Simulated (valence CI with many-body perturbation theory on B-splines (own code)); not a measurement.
E1 line list for Cf⁹¹⁺

Level of theory: relativistic CI+MBPT: five valence electrons over a frozen Dirac-Fock core [He], a basis of 9 s, 9 p, 8 d, 6 f, 3 g, 1 h functions for each j, with the one-electron correlation potential Σ1 (screened to all orders), the two-electron term Σ2, the three-electron term Σ3, Breit, model QED; selected single and double excitations, second order for the rest (own B-spline code, finite nucleus).

The last digits are not significant, and no measured levels were compared; by estimate large intervals hold to a few tenths of a per cent, small ones and those within an open d or f shell to about a per cent. Among the levels kept, up to 1500 cm⁻¹ of a level comes from second order outside the variational space, and about a tenth of that is noise between levels of different J, which matters for small intervals.

Lines 51 to 100 of 278 in falling wavelength, among levels below 23440 eV, chosen from the strongest by gf and those to the six lowest levels. Wavelengths and rates use the calculated energies. Electric multipoles are in the length gauge, E1 and E2 with the static RPA response of the core. Weak lines are less certain than strong ones. Lines between different terms over intervals too small for the method are left out, as are lines whose strength nearly cancels. The highest levels of a list are the least certain.

Levels are named by their leading jj configuration (3d3/2^4 stands for four electrons in 3d with j = 3/2), which in mixed levels can hold well under half, so a name can repeat and another be missing. Letters in brackets count levels of one name in rising energy.

| λ vac (nm) | Upper | Lower | A (s⁻¹) | S (a.u.) with core polarisation | S without |
| --- | --- | --- | --- | --- | --- |
| 0.7074 | (2s 2p1/2^2 2p3/2 3d3/2) J=1/2 [a] | (2s 2p1/2^2 2p3/2 3p1/2) J=3/2 [a] | 2.03e+13 | 7.09e-03 | 7.09e-03 |
| 0.7073 | (2s^2 2p1/2 2p3/2 3d5/2) J=3/2 [a] | (2s 2p1/2^2 2p3/2 3s) J=3/2 [a] | 6.55e+12 | 4.58e-03 | 4.58e-03 |
| 0.7071 | (2s 2p1/2^2 2p3/2 3p3/2) J=5/2 [b] | (2s 2p1/2^2 2p3/2 3s) J=3/2 [b] | 2.52e+13 | 2.64e-02 | 2.64e-02 |
| 0.7070 | (2s 2p1/2^2 2p3/2 3d3/2) J=5/2 [b] | (2s 2p1/2^2 2p3/2 3p1/2) J=3/2 [b] | 1.64e+13 | 1.72e-02 | 1.72e-02 |
| 0.7063 | (2s 2p1/2^2 2p3/2 3p3/2) J=7/2 | (2s 2p1/2^2 2p3/2 3s) J=5/2 | 1.53e+13 | 2.13e-02 | 2.13e-02 |
| 0.7056 | (2s^2 2p1/2 2p3/2 3d5/2) J=5/2 [b] | (2s 2p1/2^2 2p3/2 3s) J=3/2 [a] | 6.44e+12 | 6.70e-03 | 6.70e-03 |
| 0.7056 | (2s 2p1/2^2 2p3/2 3d3/2) J=1/2 [b] | (2s 2p1/2^2 2p3/2 3p1/2) J=1/2 | 1.77e+13 | 6.13e-03 | 6.13e-03 |
| 0.7050 | (2s^2 2p1/2 2p3/2 3p3/2) J=1/2 [a] | (2s^2 2p1/2 2p3/2 3s) J=1/2 | 1.80e+13 | 6.23e-03 | 6.23e-03 |
| 0.7038 | (2s^2 2p1/2 2p3/2 3p3/2) J=3/2 [a] | (2s^2 2p1/2 2p3/2 3s) J=5/2 | 3.41e+12 | 2.34e-03 | 2.34e-03 |
| 0.7032 | (2s^2 2p1/2 2p3/2 3p3/2) J=3/2 [a] | (2s^2 2p1/2 2p3/2 3s) J=1/2 | 6.73e+12 | 4.62e-03 | 4.62e-03 |
| 0.7026 | (2s^2 2p1/2 2p3/2 3p3/2) J=7/2 | (2s^2 2p1/2 2p3/2 3s) J=5/2 | 2.88e+13 | 3.95e-02 | 3.95e-02 |
| 0.7025 | (2s^2 2p1/2 2p3/2 3d3/2) J=1/2 [a] | (2s^2 2p1/2 2p3/2 3p1/2) J=1/2 | 1.80e+13 | 6.14e-03 | 6.14e-03 |
| 0.7010 | (2s^2 2p1/2 2p3/2 3p3/2) J=5/2 [a] | (2s^2 2p1/2 2p3/2 3s) J=3/2 [a] | 2.83e+13 | 2.89e-02 | 2.89e-02 |
| 0.7000 | (2s^2 2p1/2 2p3/2 3d3/2) J=5/2 [b] | (2s^2 2p1/2 2p3/2 3p1/2) J=5/2 | 6.33e+12 | 6.43e-03 | 6.43e-03 |
| 0.6979 | (2s 2p1/2^2 2p3/2 3p3/2) J=1/2 [a] | (2s 2p1/2^2 2p3/2 3s) J=3/2 [a] | 2.36e+13 | 7.93e-03 | 7.93e-03 |
| 0.6975 | (2s^2 2p1/2 2p3/2 3d3/2) J=3/2 [b] | (2s^2 2p1/2 2p3/2 3p1/2) J=5/2 | 4.32e+12 | 2.89e-03 | 2.89e-03 |
| 0.6974 | (2s 2p1/2^2 2p3/2 3p3/2) J=5/2 [a] | (2s 2p1/2^2 2p3/2 3s) J=3/2 [a] | 5.32e+12 | 5.35e-03 | 5.35e-03 |
| 0.6974 | (2s^2 2p1/2 2p3/2 3p3/2) J=3/2 [a] | (2s^2 2p1/2 2p3/2 3s) J=3/2 [a] | 2.83e+12 | 1.90e-03 | 1.90e-03 |
| 0.6963 | (2s^2 2p1/2 2p3/2 3d3/2) J=5/2 [b] | (2s^2 2p1/2 2p3/2 3p1/2) J=3/2 [a] | 1.68e+12 | 1.68e-03 | 1.68e-03 |
| 0.6962 | (2s 2p1/2^2 2p3/2 3p3/2) J=3/2 [a] | (2s 2p1/2^2 2p3/2 3s) J=5/2 | 4.03e+12 | 2.69e-03 | 2.69e-03 |
| 0.6961 | (2s 2p1/2^2 2p3/2 3p3/2) J=3/2 [b] | (2s 2p1/2^2 2p3/2 3s) J=3/2 [b] | 1.32e+13 | 8.76e-03 | 8.76e-03 |
| 0.6947 | (2s^2 2p1/2^2 3p3/2) J=3/2 | (2s^2 2p1/2^2 3s) J=1/2 | 3.01e+13 | 1.99e-02 | 1.99e-02 |
| 0.6947 | (2s^2 2p1/2 2p3/2 3d5/2) J=7/2 [a] | (2s 2p1/2^2 2p3/2 3s) J=5/2 | 1.35e+13 | 1.78e-02 | 1.78e-02 |
| 0.6938 | (2s^2 2p1/2 2p3/2 3d3/2) J=3/2 [b] | (2s^2 2p1/2 2p3/2 3p1/2) J=3/2 [a] | 3.66e+12 | 2.41e-03 | 2.41e-03 |
| 0.6927 | (2s^2 2p1/2 2p3/2 3p3/2) J=3/2 [b] | (2s^2 2p1/2 2p3/2 3s) J=3/2 [b] | 7.33e+12 | 4.81e-03 | 4.81e-03 |
| 0.6898 | (2s^2 2p1/2 2p3/2 3p3/2) J=5/2 [b] | (2s^2 2p1/2 2p3/2 3s) J=3/2 [b] | 1.50e+13 | 1.46e-02 | 1.46e-02 |
| 0.6895 | (2s 2p1/2^2 2p3/2 3p3/2) J=3/2 [b] | (2s 2p1/2^2 2p3/2 3s) J=1/2 | 1.68e+13 | 1.08e-02 | 1.09e-02 |
| 0.6882 | (2s^2 2p1/2 2p3/2 3p3/2) J=3/2 [b] | (2s^2 2p1/2 2p3/2 3s) J=5/2 | 2.71e+12 | 1.74e-03 | 1.74e-03 |
| 0.6878 | (2s^2 2p1/2 2p3/2 3d5/2) J=5/2 [b] | (2s 2p1/2^2 2p3/2 3s) J=5/2 | 8.24e+12 | 7.94e-03 | 7.94e-03 |
| 0.6877 | (2s^2 2p1/2 2p3/2 3d3/2) J=1/2 [b] | (2s^2 2p1/2 2p3/2 3p1/2) J=3/2 [a] | 6.36e+12 | 2.04e-03 | 2.04e-03 |
| 0.6877 | (2s^2 2p1/2 2p3/2 3p3/2) J=3/2 [b] | (2s^2 2p1/2 2p3/2 3s) J=1/2 | 1.02e+13 | 6.58e-03 | 6.58e-03 |
| 0.6864 | (2s 2p1/2^2 2p3/2 3p3/2) J=1/2 [b] | (2s 2p1/2^2 2p3/2 3s) J=1/2 | 2.41e+13 | 7.70e-03 | 7.70e-03 |
| 0.6854 | (2s^2 2p1/2 2p3/2 3p3/2) J=5/2 [b] | (2s^2 2p1/2 2p3/2 3s) J=5/2 | 1.55e+13 | 1.48e-02 | 1.48e-02 |
| 0.6821 | (2s^2 2p1/2 2p3/2 3p3/2) J=3/2 [b] | (2s^2 2p1/2 2p3/2 3s) J=3/2 [a] | 1.13e+13 | 7.09e-03 | 7.10e-03 |
| 0.6800 | (2s 2p1/2^2 2p3/2 3p3/2) J=5/2 [a] | (2s 2p1/2^2 2p3/2 3s) J=5/2 | 8.32e+12 | 7.74e-03 | 7.75e-03 |
| 0.6755 | (2s^2 2p1/2 2p3/2 3p3/2) J=1/2 [b] | (2s^2 2p1/2 2p3/2 3s) J=3/2 [b] | 2.48e+13 | 7.54e-03 | 7.54e-03 |
| 0.6707 | (2s^2 2p1/2 2p3/2 3p3/2) J=1/2 [b] | (2s^2 2p1/2 2p3/2 3s) J=1/2 | 8.61e+12 | 2.56e-03 | 2.56e-03 |
| 0.6629 | (2s 2p1/2^2 2p3/2 3p3/2) J=5/2 [b] | (2s 2p1/2^2 2p3/2 3s) J=3/2 [a] | 3.21e+12 | 2.77e-03 | 2.77e-03 |
| 0.2562 | (2s^2 2p3/2^3) J=3/2 | (2s 2p1/2^2 2p3/2^2) J=1/2 | 2.76e+11 | 9.18e-06 | 9.18e-06 |
| 0.2479 | (2s^2 2p3/2^3) J=3/2 | (2s 2p1/2^2 2p3/2^2) J=5/2 | 3.12e+11 | 9.38e-06 | 9.39e-06 |
| 0.2400 | (2s^2 2p1/2^2 4p1/2) J=1/2 | (2s^2 2p1/2^2 3d3/2) J=3/2 | 9.85e+13 | 1.34e-03 | 1.34e-03 |
| 0.2373 | (2s^2 2p1/2^2 4s) J=1/2 | (2s^2 2p1/2^2 3p3/2) J=3/2 | 2.72e+14 | 3.58e-03 | 3.58e-03 |
| 0.2270 | (2s^2 2p1/2^2 4p3/2) J=3/2 | (2s^2 2p1/2^2 3d5/2) J=5/2 | 4.27e+13 | 9.86e-04 | 9.86e-04 |
| 0.2184 | (2s^2 2p1/2^2 4f5/2) J=5/2 | (2s^2 2p1/2^2 3d5/2) J=5/2 | 5.00e+13 | 1.54e-03 | 1.54e-03 |
| 0.2153 | (2s^2 2p1/2^2 4f7/2) J=7/2 | (2s^2 2p1/2^2 3d5/2) J=5/2 | 9.19e+14 | 3.62e-02 | 3.62e-02 |
| 0.2093 | (2s 2p1/2 2p3/2^3) J=3/2 [a] | (2s^2 2p1/2 2p3/2^2) J=1/2 | 1.38e+12 | 2.50e-05 | 2.50e-05 |
| 0.2074 | (2s 2p1/2^2 2p3/2^2) J=5/2 | (2s^2 2p1/2^2 2p3/2) J=3/2 | 5.85e+13 | 1.55e-03 | 1.55e-03 |
| 0.2065 | (2s^2 2p1/2^2 4d3/2) J=3/2 | (2s^2 2p1/2^2 3p3/2) J=3/2 | 5.51e+13 | 9.59e-04 | 9.59e-04 |
| 0.2063 | (2s 2p1/2 2p3/2^3) J=3/2 [a] | (2s^2 2p1/2 2p3/2^2) J=5/2 | 6.27e+12 | 1.09e-04 | 1.09e-04 |
| 0.2056 | (2s 2p1/2 2p3/2^3) J=3/2 [a] | (2s^2 2p1/2 2p3/2^2) J=3/2 | 1.79e+14 | 3.06e-03 | 3.07e-03 |

The calculation behind this took 2.4 min (wall time) on one thread of Arm Neoverse V2. The host was shared, so the time is rough.
